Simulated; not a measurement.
Problem. Calculated with a radial shooting solver on a logarithmic mesh with Libxc functionals: scalar-relativistic Kohn-Sham, r2SCAN, spin-polarised, spherical densities, finite nucleus; open shells are filled with parallel spins first (spin-orbit coupling, left out, can overturn this in heavy ions); meta-GGA in the generalised Kohn-Sham scheme; Fermi nuclear charge, rms radius of each element as measured or else 0.836 A^(1/3) + 0.57 fm. Each species is in its NIST ground configuration. Rank Fr4+, Ra4+, Rn4+, U4+, At4+, Pa4+, Ac4+, Pb4+, Bi4+, Tl4+, Th4+, Po4+ by mean radius of the outermost orbital (bohr), largest first.

Solution. At4+ 2.16, Rn4+ 2.08, Fr4+ 2.00, Bi4+ 1.94, Ra4+ 1.94, Po4+ 1.88, Ac4+ 1.87, Th4+ 1.81, Pa4+ 1.77, U4+ 1.73, Tl4+ 1.29, Pb4+ 1.25.

Run times: 24 timed runs behind this took 0.3 to 0.38 s of wall time each (median 0.34 s), on one thread (processor not recorded).
